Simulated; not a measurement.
C3H11Ga, singlet: at the end structure of a reaction step.

Input (in.yaml):

```yaml
crystal:
  periodic: [false, false, false]
  atoms:
    - {symbol: Ga, position_ang: [0.178321, -0.840268, 0.721240]}
    - {symbol: C, position_ang: [-0.142090, 2.182334, -0.117220]}
    - {symbol: C, position_ang: [-1.661100, -1.245603, 0.136315]}
    - {symbol: C, position_ang: [1.725610, -1.052785, -0.483075]}
    - {symbol: H, position_ang: [0.062078, 1.788962, 0.881993]}
    - {symbol: H, position_ang: [0.431098, -0.445133, 2.230976]}
    - {symbol: H, position_ang: [-1.070818, 2.750236, -0.084455]}
    - {symbol: H, position_ang: [-0.243534, 1.380373, -0.850104]}
    - {symbol: H, position_ang: [0.683166, 2.828730, -0.412509]}
    - {symbol: H, position_ang: [-1.758474, -1.254283, -0.950793]}
    - {symbol: H, position_ang: [-1.949720, -2.234868, 0.506061]}
    - {symbol: H, position_ang: [-2.374269, -0.529502, 0.550342]}
    - {symbol: H, position_ang: [1.435253, -1.046317, -1.535271]}
    - {symbol: H, position_ang: [2.469471, -0.271037, -0.315446]}
    - {symbol: H, position_ang: [2.215009, -2.010539, -0.278056]}
basis:
  gaussian: {orbitals: def2-TZVPP}
hamiltonian: {xc: {name: wB97M-V}}
```

Launched with

```bash
dft run in.yaml --threads 8 --pin off --events-out ev --progress --plain --max-ram 19148MiB
```

Output of the program:

```
Functional definition: wB97M-V
  name "wB97M-V"
  cite "Mardirossian & Head-Gordon, J. Chem. Phys. 144, 214110 (2016) doi:10.1063/1.4952647"
  cite "Becke, J. Chem. Phys. 107, 8554 (1997) doi:10.1063/1.475007"
  cite "Vydrov & Van Voorhis, J. Chem. Phys. 133, 244103 (2010) doi:10.1063/1.3521275"
  # Of w^i u^j: cxij and so on, Table III.
  parameter omega = 0.3/bohr
  parameter cx = 0.15
  parameter cx01 = 1.007
  parameter cx10 = 0.259
  parameter css00 = 0.443
  parameter css04 = -1.437
  parameter css10 = -4.535
  parameter css20 = -3.390
  parameter css43 = 4.278
  parameter cos00 = 1.000
  parameter cos10 = 1.358
  parameter cos20 = 2.924
  parameter cos21 = -8.812
  parameter cos60 = -1.390
  parameter cos61 = 9.142
  parameter b = 6.0
  parameter c = 0.01
  gx(w, u) = 1 - cx + cx01*u + cx10*w
  gss(w, u) = css00 + css04*u^4 + css10*w + css20*w^2 + css43*w^4*u^3
  gos(w, u) = cos00 + cos10*w + (cos20 + cos21*u)*w^2 + (cos60 + cos61*u)*w^6
  exchange = spin_sum(e_x_unif_sr(omega)*gx(b97_w, b97_u_x)) + cx*exact_x_sr(omega) + exact_x_lr(omega)
  correlation = spin_sum(e_c_pw_mod_same_spin*gss(b97_w, b97_u_same))
      + integral(e_c_pw_mod_opposite_spin*gos(b97_w_opposite, b97_u_opposite)) + vv10(b, c)
1592 factors; their error is unknown
428 factors; integrals over basis functions are off by at most 1.1e-5 eV
mean field evaluation 1: about -55655.7946 eV, gradient 6.5e1 eV
mean field evaluation 2: about -55659.0499 eV, gradient 5.3e1 eV
mean field evaluation 4: about -55664.4187 eV, gradient 2.1e0 eV
mean field evaluation 8: about -55664.4393 eV, gradient 1.2e-1 eV
mean field evaluation 16: about -55664.5270 eV, gradient 6.0e-5 eV
mean field -55664.52696350 eV, -2045.6336351372 hartree, gradient 6.0e-5 eV, S^2 0.000000; 0 other end points of the search recorded, 0 dependent functions left out
reference -55664.52702269 eV, -2045.6336373122 hartree; 30, 30 occupied and 265, 265 virtual orbitals, 1592 factors
Total energy: -55664.52702269 eV, -2045.6336373122 hartree
```

The lines “mean field evaluation” count trial sets of orbitals through the whole run, from several starts and some on an approximate energy, so they need not fall steadily or lie above the final value.

Hardware: 8 CPU threads of an Intel Xeon, shared host. Wall time 11 s; peak host memory 0.93 GiB.
